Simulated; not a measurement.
Reactions of `C#C[SiH](C)OC`.

Computed with an electronic-structure code on PBE0-D4/def2-TZVP structures; ΔE is electronic, products minus reactants. CCSD(T)/CBS is the MP2 limit (def2-TZVPP, def2-QZVPP) plus CCSD(T) − MP2 in def2-TZVPP, frozen cores. This one scheme is used for every species. For Se outer-core shells are correlated without core-valence functions, which leaves a few kJ/mol of doubt a bond. Scalar relativity is left out up to krypton. Each species was taken in one conformer, which may not be the lowest.

```tsv
reaction	MP2/CBS(def2) (kJ/mol)	CCSD(T)/CBS(def2) (kJ/mol)
`C#C[SiH](C)OC` + H₂Se → `CO[SiH](C)[SeH]` + acetylene	-32	-29
`C#C[SiH](C)OC` → acetylene + `CO[Si]C`	250	232
`C#C[SiH](C)OC` + NH₃ → `CO[SiH](C)N` + acetylene	-14	-16
`C#C[SiH](C)OC` + BH₃ → `B[SiH](C)C#C` + CH₃OH	132	123
`C#C[SiH](C)OC` + `C[SiH2]SS` → `C#CSS[SiH2]C` + `CO[SiH2]C`	81	86
`C#C[SiH](C)OC` + H₂O → `CO[SiH](C)O` + acetylene	-60	-62
`C#C[SiH](C)OC` + HCl → `CO[SiH](C)Cl` + acetylene	-70	-68
`C#C[SiH](C)OC` + `CC(C)F` → `C#C[SiH](F)OC` + `CC(C)C`	-181	-172
`C#C[SiH](C)OC` + H₂S → `CO[SiH](C)S` + acetylene	-26	-24
`C#C[SiH](C)OC` + `[SiH3]S` → `C#CS[SiH3]` + `CO[SiH2]C`	86	90
```

Largest T1 diagnostic: 0.014, for `CO[Si]C`.

Wall-clock times of runs on species here: PBE0-D4/def2-TZVP vibrational analysis (18 runs), 0.8 s to 3.6 min each. They ran on 2 to 4 threads of various AMD EPYC, Arm Neoverse and Intel Xeon processors (where recorded), plus one NVIDIA H100 GPU for one of the runs. Some shared hosts and GPUs; development build.
